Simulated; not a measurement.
Reactions of `CS[SiH2][GeH3]`.

Computed with an electronic-structure code on PBE0-D4/def2-TZVP structures; ΔE is electronic, products minus reactants. CBS: MP2 limit from def2 TZ/QZ plus the TZ coupled-cluster correction, frozen cores. This one scheme is used for every species, atoms too. Functionals use def2-TZVPP. Open shells (•) are unrestricted, without spin–orbit coupling. Spin–orbit coupling would lower the free atoms: a little for C, S, Si; clearly for Ge. Elements past krypton have def2 core potentials. For Ge, I outer-core shells are correlated without core-valence functions, so the limit isn't a true one: a few kJ/mol of doubt a bond, and 10 to 20 or more in all where bonds break to atoms. Scalar relativity is left out up to krypton. Each species was taken in one conformer, which may not be the lowest.

| reaction | MP2/CBS(def2) (kcal/mol) | PBE0-D4 (kcal/mol) | CCSD/CBS(def2) (kcal/mol) | CCSD(T)/CBS(def2) (kcal/mol) |
| --- | --- | --- | --- | --- |
| `CS[SiH2][GeH3]` + `C[SiH2]N` → `C[SiH2][NH][GeH3]` + `CS[SiH3]` | 1.5 | 4.8 | 1.9 | 2.2 |
| `CS[SiH2][GeH3]` + H₂S → `CS[SiH2]S` + GeH₄ | -13.0 | -11.0 | -11.3 | -11.4 |
| `CS[SiH2][GeH3]` → `C[S][GeH3]` + `[SiH2]` | 68.3 | 68.1 | 62.6 | 64.0 |
| `CS[SiH2][GeH3]` + `[CH3][Al]([OH])[F]` → `[CH3][Al]([F])[O][GeH3]` + `CS[SiH3]` | -3.7 | -0.6 | -3.9 | -3.3 |
| `CS[SiH2][GeH3]` → `[CH2]` (triplet) + `S[SiH2][GeH3]` | 104.9 | 101.0 | 98.4 | 101.4 |
| `CS[SiH2][GeH3]` → C• + Ge• + 8 H• + S• + Si• | 884.0 | 881.1 | 877.9 | 888.2 |
| `CS[SiH2][GeH3]` + HI → `CS[SiH2]I` + GeH₄ | -21.3 | -17.1 | -18.4 | -18.4 |
| `CS[SiH2][GeH3]` + `BO` → `BO[SiH2][GeH3]` + CH₃SH | -3.3 | -1.9 | -5.4 | -4.4 |
| `CS[SiH2][GeH3]` + `[CH3][AlH][GeH3]` → `[CH3][AlH][GeH2][CH3]` + `S[SiH2][GeH3]` | -8.8 | -7.6 | -8.7 | -8.5 |
| `CS[SiH2][GeH3]` → GeH₄ + `CS[SiH]` | 44.8 | 43.7 | 41.5 | 41.6 |

Largest T1 diagnostic: 0.016, for `CS[SiH]`.

Wall times of runs on species here (2 to 13 atoms): PBE0-D4/def2-TZVPP single point (21 runs), 0.25 to 8.5 s each; PBE0-D4/def2-TZVP relaxation (21 runs), 0.6 s to 2.4 min each; CCSD(T)/def2-TZVPP single point (21 runs), 0.3 s to 6 min each; PBE0-D4/def2-TZVP vibrational analysis (18 runs), 0.9 s to 4.4 min each. They ran on 2 to 4 threads of various AMD EPYC, Arm Neoverse and Intel Xeon processors (where recorded). Some hosts were shared, so the times are rough. The program was a development build.
